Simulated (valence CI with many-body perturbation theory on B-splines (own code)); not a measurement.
## Hyperfine factors and g values of Mc¹⁰¹⁺

Computed by relativistic CI+MBPT: four valence electrons over a frozen Dirac-Fock core [Ne], radial functions for each j: 11 s, 11 p, 10 d, 8 f, 5 g, 2 h, with the one-electron correlation potential Σ1 (screened to all orders), the two-electron term Σ2, the three-electron term Σ3, Breit, model QED; selected single and double excitations, second order for the rest, scaled by the run's own slope (own B-spline code, finite nucleus).

No measured spectrum was set against this ion. As an estimate, large intervals hold to a few tenths of a per cent, small ones and those within an open d or f shell to about a per cent. Among the levels kept, up to 1100 cm⁻¹ of a level comes from second order outside the variational space, and about a tenth of that is noise between levels of different J, which matters for small intervals. The start configuration was taken from a lighter ion of the sequence.

A/g_I is the dipole constant over the nuclear g factor μ/I (μ in nuclear magnetons, uniformly magnetised nucleus), B/Q the quadrupole constant per barn. Both hold the static response of the core; the bare values leave it out. Large factors of s and p1/2 electrons are usually good to 5 to 10 %; those of open d and f shells near neutrality can be off by tens of per cent, and small factors of p3/2, d and f electrons come from cancelling terms and can be off by a factor of two or in sign, in half-filled shells by more. B is blank for J = 1/2, where it vanishes, and for nearly pure S terms. Energies count from the lowest level. Levels with J = 0 are left out.

Levels are named by their leading jj configuration (3d3/2^4 stands for four electrons in 3d with j = 3/2), which in mixed levels can hold well under half, so a name can repeat and another be missing. Letters in brackets count levels of one name in rising energy.

| Level | E (Ry) | g | A/g_I (MHz) | A/g_I bare | B/Q (MHz/b) | B/Q bare |
| --- | --- | --- | --- | --- | --- | --- |
| (3s^2 3p1/2 3p3/2) J=1 | 256.12 | 1.469 | -8330000 | -8210000 | 1240000 | 1230000 |
| (3s^2 3p1/2 3p3/2) J=2 | 257.05 | 1.127 | 1.04e+07 | 1.03e+07 | 2430000 | 2400000 |
| (3s 3p1/2^2 3p3/2) J=2 | 280.63 | 1.453 | 2.14e+07 | 2.10e+07 | 2400000 | 2380000 |
| (3s 3p1/2^2 3p3/2) J=1 | 283.47 | 1.040 | -1.68e+07 | -1.65e+07 | 1050000 | 1040000 |
| (3s^2 3p1/2 3d3/2) J=2 | 284.42 | 0.737 | 1.03e+07 | 1.01e+07 | 533000 | 541000 |
| (3s^2 3p1/2 3d3/2) J=1 | 291.56 | 0.887 | -1.17e+07 | -1.14e+07 | 499000 | 499000 |
| (3s 3p1/2^2 3d3/2) J=1 | 309.70 | 0.459 | -2.01e+07 | -1.98e+07 | 231000 | 235000 |
| (3s 3p1/2^2 3d3/2) J=2 | 310.78 | 1.068 | 2.12e+07 | 2.09e+07 | 458000 | 467000 |
| (3s^2 3p1/2 3d5/2) J=2 | 332.31 | 1.259 | -6090000 | -5990000 | 344000 | 344000 |
| (3s^2 3p1/2 3d5/2) J=3 | 332.71 | 1.074 | 6590000 | 6500000 | 394000 | 393000 |
| (3s 3p1/2^2 3d5/2) J=3 | 356.92 | 1.301 | 1.41e+07 | 1.39e+07 | 384000 | 384000 |
| (3s 3p1/2^2 3d5/2) J=2 | 359.00 | 1.028 | -1.37e+07 | -1.34e+07 | 314000 | 314000 |
| (3s^2 3p3/2^2) J=2 | 514.70 | 1.296 | 1070000 | 1060000 | 57400 | 56900 |
| (3s 3p1/2 3p3/2^2) J=2 [a] | 535.20 | 1.492 | 1.01e+07 | 9890000 | 154000 | 152000 |
| (3s 3p1/2 3p3/2^2) J=3 | 537.75 | 1.283 | 2.03e+07 | 2.00e+07 | 103000 | 103000 |
| (3s 3p1/2 3p3/2^2) J=2 [b] | 540.47 | 1.094 | 3530000 | 3490000 | -20800 | -20300 |
| (3s 3p1/2 3p3/2^2) J=1 [a] | 540.90 | 1.225 | 1.08e+07 | 1.06e+07 | -1540000 | -1520000 |
| (3s 3p1/2 3p3/2^2) J=1 [b] | 542.74 | 1.294 | 2.01e+07 | 1.98e+07 | 1470000 | 1460000 |
| (3s^2 3p3/2 3d3/2) J=3 | 545.91 | 1.042 | 1520000 | 1520000 | 2850000 | 2840000 |
| (3s^2 3p3/2 3d3/2) J=1 | 547.45 | 1.105 | 1950000 | 1930000 | -1280000 | -1270000 |
| (3s^2 3p3/2 3d3/2) J=2 | 547.52 | 1.030 | -673000 | -635000 | -83900 | -83100 |
| (3s 3p1/2 3p3/2 3d3/2) J=2 [a] | 562.08 | 1.067 | 3850000 | 3810000 | -142000 | -141000 |
| (3s 3p1/2 3p3/2 3d3/2) J=1 [a] | 563.00 | 1.058 | 6230000 | 6150000 | -1120000 | -1110000 |
| (3s 3p1/2 3p3/2 3d3/2) J=3 [a] | 563.73 | 1.080 | 1.24e+07 | 1.22e+07 | 1130000 | 1120000 |
| (3p1/2^2 3p3/2^2) J=2 | 565.91 | 1.236 | 1.03e+07 | 1.02e+07 | -126000 | -127000 |
| (3s 3p1/2 3p3/2 3d3/2) J=4 | 565.97 | 1.100 | 1.58e+07 | 1.56e+07 | 2800000 | 2780000 |
| (3s 3p1/2 3p3/2 3d3/2) J=2 [b] | 567.69 | 0.891 | 1.19e+07 | 1.17e+07 | -964000 | -952000 |
| (3s 3p1/2 3p3/2 3d3/2) J=3 [b] | 568.97 | 1.010 | 7520000 | 7420000 | 1560000 | 1550000 |
| (3s 3p1/2 3p3/2 3d3/2) J=1 [b] | 569.79 | 0.897 | 3.05e+07 | 3.00e+07 | 593000 | 592000 |
| (3s 3p1/2 3p3/2 3d3/2) J=3 [c] | 570.02 | 1.117 | 7530000 | 7420000 | 2480000 | 2470000 |
| (3s 3p1/2 3p3/2 3d3/2) J=1 [c] | 570.21 | 1.441 | 3.23e+07 | 3.18e+07 | 790000 | 784000 |
| (3s 3p1/2 3p3/2 3d3/2) J=2 [c] | 570.87 | 1.226 | 4050000 | 3990000 | 1430000 | 1410000 |
| (3s 3p1/2 3p3/2 3d3/2) J=2 [d] | 573.69 | 0.985 | -3510000 | -3430000 | 309000 | 312000 |
| (3s 3p1/2 3p3/2 3d3/2) J=1 [d] | 574.25 | 0.996 | -5730000 | -5610000 | -948000 | -943000 |

Timing: the run behind this took 3.9 min of wall time on one thread of Arm Neoverse N1. The host was shared with other jobs, which can slow a run.
